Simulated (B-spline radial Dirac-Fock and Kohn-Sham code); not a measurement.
## Ionisation of each subshell: Fr⁶⁹⁺

System: Fr⁶⁹⁺, 1s2 2s2 2p6 3s2 3p6; nuclear rms radius 5.6951 fm (A = 223).

Method: relaxed Dirac-Fock hole states (ΔSCF) with Breit and QED corrections and a finite nucleus. Computed with an atomic code on a B-spline grid. Correlation and solid-state effects are left out. Energies are counted from the vacuum level.

All terms are in eV, carry their sign (relaxation lowers the binding energy) and add up to the binding energy; ⟨r⟩ is the mean radius of the orbital in the initial state.

```
  subshell  −ε (Koopmans)  relaxation    Breit      QED  binding energy  ⟨r⟩ (bohr)
    K (1s)       107592.6      -39.11  -398.53  -210.48        106944.5       0.015
   L1 (2s)        24362.6       -8.88   -48.27   -34.35         24271.1       0.061
L2 (2p1/2)        23676.5      -12.05   -76.75    -2.07         23585.7       0.050
L3 (2p3/2)        20714.5       -9.16   -41.52    -4.44         20659.4       0.059
   M1 (3s)         9566.7       -1.13   -11.48    -9.22          9544.9       0.150
M2 (3p1/2)         9286.7       -1.45   -18.71    -0.95          9265.6       0.141
M3 (3p3/2)         8507.9       -1.09   -10.05    -1.48          8495.3       0.155
```

For the deepest level, K (1s), the Breit terms make up -0.373 % of the binding energy, QED -0.197 % and orbital relaxation -0.037 %.

Spin-orbit splittings: 2p 2926.2 eV, 3p 770.3 eV.

Going to the tabulated ground configuration of the next ion removes an electron from M3 (3p3/2), computed at 8495.3 eV. NIST lists 8500 ± 50 eV as the ionisation energy of this species (theoretical), +4.69 eV from the computed value, within the stated uncertainty.
